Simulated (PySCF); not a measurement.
# Correlation energy of Ti²⁺ (titanium, charge +2)

[Ar] 3d1 4s1, high-spin 3D determinant (an excited configuration). Calculation: PySCF 2.14, in x2c-TZVPPall (6s5p4d2f1g, 64 functions); scalar relativity by spin-free X2C-1e. Frozen: [Ne]; 10 electrons correlated.

| level | correlation energy (mhartree) |
| --- | --- |
| CCSD | -256.65 |
| (T) | -5.42 |
| CCSD(T) | -262.07 |

Diagnostics: T1 = 0.0062, D1 = 0.0230, largest double amplitude 0.037.

Cost of the coupled-cluster step: roughly 8 core-seconds, for 10 correlated electrons.

Iterations:

```
CC2 = 0
CCSD nocc = (np.int64(6), np.int64(4)), nmo = (59, 59)
frozen orbitals [[0, 1, 2, 3, 4], [0, 1, 2, 3, 4]]
max_cycle = 100
direct = 0
conv_tol = 1e-08
conv_tol_normt = 1e-06
diis_space = 8
diis_start_cycle = 0
Init t2, MP2 energy = -0.232055902723229
Init E_corr(UCCSD) = -0.232055902988067
cycle = 1  E_corr(UCCSD) = -0.25191114757235  dE = -0.0198552446  norm(t1,t2) = 0.0318148
cycle = 2  E_corr(UCCSD) = -0.255558635701321  dE = -0.00364748813  norm(t1,t2) = 0.00983786
cycle = 3  E_corr(UCCSD) = -0.256120996346383  dE = -0.000562360645  norm(t1,t2) = 0.00881875
cycle = 4  E_corr(UCCSD) = -0.256733869002139  dE = -0.000612872656  norm(t1,t2) = 0.0122531
cycle = 5  E_corr(UCCSD) = -0.256666099878921  dE = 6.77691232e-05  norm(t1,t2) = 0.00110424
cycle = 6  E_corr(UCCSD) = -0.256636950306181  dE = 2.91495727e-05  norm(t1,t2) = 0.000410523
cycle = 7  E_corr(UCCSD) = -0.256649923166814  dE = -1.29728606e-05  norm(t1,t2) = 0.000147238
cycle = 8  E_corr(UCCSD) = -0.256649637232228  dE = 2.85934585e-07  norm(t1,t2) = 2.28002e-05
cycle = 9  E_corr(UCCSD) = -0.256649487915974  dE = 1.49316254e-07  norm(t1,t2) = 5.66945e-06
cycle = 10  E_corr(UCCSD) = -0.256649527675261  dE = -3.97592868e-08  norm(t1,t2) = 1.67163e-06
cycle = 11  E_corr(UCCSD) = -0.256649526075908  dE = 1.59935332e-09  norm(t1,t2) = 5.34037e-07
UCCSD converged
E(UCCSD) = -852.1448520251591  E_corr = -0.2566495260759076
UCCSD(T) correction = -0.00541896378360118
```

This basis was not built for core-valence correlation, so the inner-shell part is incomplete.
